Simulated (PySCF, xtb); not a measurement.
Al(Me)(OH)2(SH2) (CH₇AlO₂S), SMILES S.[CH3][Al]([OH])[OH] (of its parts, which are bonded in the computed structure), neutral, multiplicity 1.

GFN2-xTB in xtb at its own geometry gives an orbital gap of 4.19 eV and a dipole moment of 2.20 D.

Geometry optimised at r2SCAN-D4/def2-SVP. The structure was generated by enumeration; whether it is a known compound was not checked. The values are those of a single conformer.

Question: What does PySCF with ωB97X/def2-TZVP give? (An estimate is asked for; the answer gives what the named calculation found.)

Answer: gap 12.19 eV (levels -10.07 and 2.12 eV), dipole 1.58 D.
